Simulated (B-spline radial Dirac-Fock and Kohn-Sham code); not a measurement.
**Characteristic X-ray lines: Ra⁺**

System: Ra⁺ in the configuration [Rn] 7s1.

Method: Dirac-Fock (average of configuration) total-energy differences with a finite nucleus, the Breit interaction including its frequency dependence, and self-energy and vacuum-polarisation corrections. Computed with a radial B-spline solver. A line energy is the difference of two single-hole energies; the list is a selection of electric-dipole transitions between resolved j subshells. Correlation and solid-state effects are left out.

```tsv
line	energy (eV)	wavelength (Å)
K-P3	103898.2	0.11933
K-P2	103892.1	0.11934
K-O3	103748.8	0.11950
K-O2	103709.8	0.11955
Kβ2' (K-N3)	103023.9	0.12035
Kβ2'' (K-N2)	102844.7	0.12055
Kβ1 (K-M3)	100117.2	0.12384
Kβ3 (K-M2)	99418.9	0.12471
Kα1 (K-L3)	88464.4	0.14015
Kα2 (K-L2)	85425.0	0.14514
L1-P3	19227.9	0.64481
L1-P2	19221.8	0.64502
Lγ4 (L1-O3)	19078.5	0.64986
L1-O2	19039.5	0.65119
L2-Q1	18488.4	0.67061
Lγ6 (L2-O4)	18411.5	0.67341
Lγ3 (L1-N3)	18353.6	0.67553
L2-O1	18226.6	0.68024
Lγ2 (L1-N2)	18174.4	0.68219
Lγ1 (L2-N4)	17842.5	0.69488
Lγ5 (L2-N1)	17268.6	0.71798
L3-Q1	15449.0	0.80254
Lβ3 (L1-M3)	15446.9	0.80265
Lβ5 (L3-O5)	15377.7	0.80626
L3-O4	15372.1	0.80655
Lβ1 (L2-M4)	15233.5	0.81389
Lβ7 (L3-O1)	15187.2	0.81637
Lβ2 (L3-N5)	14836.4	0.83568
Lβ15 (L3-N4)	14803.1	0.83756
Lβ4 (L1-M2)	14748.6	0.84065
```
